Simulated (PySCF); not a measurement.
BH5S, neutral, multiplicity 1. Atoms are numbered in the order given.

```xyz
7

B     -1.3624     0.0393     0.0000
H     -1.6250    -0.5664     1.0108
H     -1.6250    -0.5664    -1.0108
H     -1.6258     1.2126     0.0000
S      0.6068    -0.1096     0.0000
H      0.9899     0.7389     0.9721
H      0.9899     0.7389    -0.9721
```

The structure is a stationary point at PBE0-D3(BJ)/def2-TZVP.

Level of theory: PBE0-D3(BJ)/def2-TZVP run with PySCF 2.14.0.

Frequencies are harmonic and unscaled.

```csv
mode,ν (cm⁻¹),IR (km/mol),Raman (Å⁴/amu),depolarisation,moving atoms (share of kinetic energy)
1,248,8.2,0.2,0.75,H 98 %
2,433,2.1,1.9,0.32,"B 54 %, S 31 %, H 15 %"
3,493,1.5,5.0,0.75,H 99 %
4,563,0.0,9.8,0.34,"H 89 %, B 10 %"
5,869,1.0,3.5,0.67,"H 81 %, B 14 %"
6,943,0.0,6.1,0.75,"H 82 %, B 14 %"
7,1103,154.9,0.2,0.63,"H 87 %, B 12 %"
8,1149,10.0,10.3,0.73,H 95 %
9,1156,2.4,8.4,0.75,H 95 %
10,1215,1.7,13.2,0.69,H 97 %
11,2472,43.8,208.9,0.01,H 99 %
12,2551,115.6,96.8,0.75,"H 89 %, B 11 %"
13,2581,132.4,72.1,0.75,"H 89 %, B 11 %"
14,2685,1.7,159.3,0.07,H 97 %
15,2697,0.1,83.7,0.75,H 97 %
```
